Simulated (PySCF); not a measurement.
C3H5GeNO, SMILES C=[CH][Ge@@H]1[N]=C[O]1. Geometry: PBE-D3(BJ)/def2-SVP. The structure was generated by enumeration; whether it is a known compound was not checked. Other conformers were not sampled.

Computed equilibrium geometry at PBE-D3(BJ)/def2-SVP (PySCF confirms it by a frequency run) as Cartesian coordinates in Å (one conformer of several):
```xyz
11

C     -2.4182    -0.5519    -0.2219
C     -1.7294     0.5905    -0.0351
Ge     0.1755     0.5178     0.2940
N      1.4155     0.1555    -1.1151
C      1.4564    -1.0426    -0.6152
O      0.6923    -1.3292     0.4759
H     -1.9159    -1.5340    -0.1975
H     -3.5079    -0.5503    -0.3968
H     -2.2420     1.5683    -0.0482
H      0.6744     1.3950     1.4730
H      2.0762    -1.8780    -1.0078
```
